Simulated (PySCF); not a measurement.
PySCF was given this input:
```python
from pyscf import gto, scf, dft

mol = gto.Mole()
mol.atom = '''
    P    -0.00000000   -0.00000000   -0.08742886
    H     0.00000000    0.00000000    1.31143294
'''
mol.basis = 'def2-svp'
mol.spin = 2
mol.verbose = 4
mol.build()

mf = dft.UKS(mol)
mf.xc = 'b3lyp5'
mf = mf.density_fit(auxbasis='def2-universal-jkfit')
mf.kernel()
```

Q: What does this run give for the total energy, nuclear repulsion energy, <S^2>, HOMO energy?

A: 
total energy: -341.7267 Eh
nuclear repulsion energy: 5.6744 Eh
<S^2>: 2.005
HOMO energy: -6.74 eV

These values belong to the state on which the SCF converged, which isn't shown to be the lowest.
